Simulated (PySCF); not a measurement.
C5H11FS.
Geometry (GFN2-xTB, Å), atoms numbered from 1 in this order:
```
atom  x, y, z in Å
C1     2.4026    0.8027   -0.0223
C2     1.9645   -0.5813    0.4159
S3     0.9906   -1.4724   -0.8469
C4    -0.4927   -0.4269   -1.0101
C5    -1.3813   -0.4615    0.2246
C6    -2.6645    0.3269    0.0040
F7    -2.3805    1.6632   -0.1547
H8     3.0893    1.2170    0.7134
H9     1.5537    1.4775   -0.1081
H10    2.9090    0.7526   -0.9838
H11    2.8275   -1.2278    0.5727
H12    1.3810   -0.5471    1.3358
H13   -1.0165   -0.8401   -1.8723
H14   -0.1789    0.5893   -1.2441
H15   -1.6418   -1.4935    0.4643
H16   -0.8530   -0.0299    1.0772
H17   -3.3328    0.2498    0.8676
H18   -3.1850    0.0078   -0.9048
```

Level of theory: TDDFT PBE0/def2-SVPD, vertical, gas phase, core orbitals frozen in the response in PySCF.

Ground-to-excited transition dipoles (e·a0, same axes as the geometry; the sign carries no meaning), for the states with f of 0.002 or more among the lowest 6:

```json
{"state": "S2", "E (eV)": "5.923", "μx": "-0.362", "μy": "-0.288", "μz": "0.082"}
{"state": "S3", "E (eV)": "6.204", "μx": "-0.128", "μy": "-0.097", "μz": "0.284"}
{"state": "S4", "E (eV)": "6.511", "μx": "0.195", "μy": "-0.189", "μz": "-0.095"}
{"state": "S5", "E (eV)": "6.751", "μx": "0.005", "μy": "-0.179", "μz": "-0.091"}
{"state": "S6", "E (eV)": "7.120", "μx": "0.020", "μy": "0.094", "μz": "-0.112"}
```

Work out the oscillator strengths.

f = (2/3) ΔE |μ|² with ΔE in hartree (27.2114 eV).

```csv
state,|μ|² (au),|μ| (D),f
S2,0.221,1.20,0.032
S3,0.106,0.83,0.016
S4,0.083,0.73,0.013
S5,0.040,0.51,0.007
S6,0.022,0.37,0.004
```

Which bond between heavy atoms lies closest to the direction of the S2 transition dipole?

C1–C2, at 34° from it; next C6–F7 at 39°.

What angle do the transition dipoles of S3 and S4 make?

|cos θ| = |μa·μb| / (|μa| |μb|) = 0.36, so θ ≈ 69° (taken between 0 and 90°, since the signs are arbitrary).

What peak molar absorption coefficient would the strongest computed level give as a lone Gaussian band 0.3 eV wide at half height?

ε(max) = 2.175×10⁸ f / FWHM, with the width in cm⁻¹. S2: 2.175×10⁸ × 0.0321 / 2420 ≈ 2900 L mol⁻¹ cm⁻¹.

Hardware: Arm Neoverse V2, one thread, shared host with 96 logical CPUs at a one-minute load of 51. Cost: 41 s wall, 0.91 GiB resident at most.

One conformer stands for the species.

Without π bonds the low states may be Rydberg-like; a valence basis with one diffuse set may place them up to an eV too high.
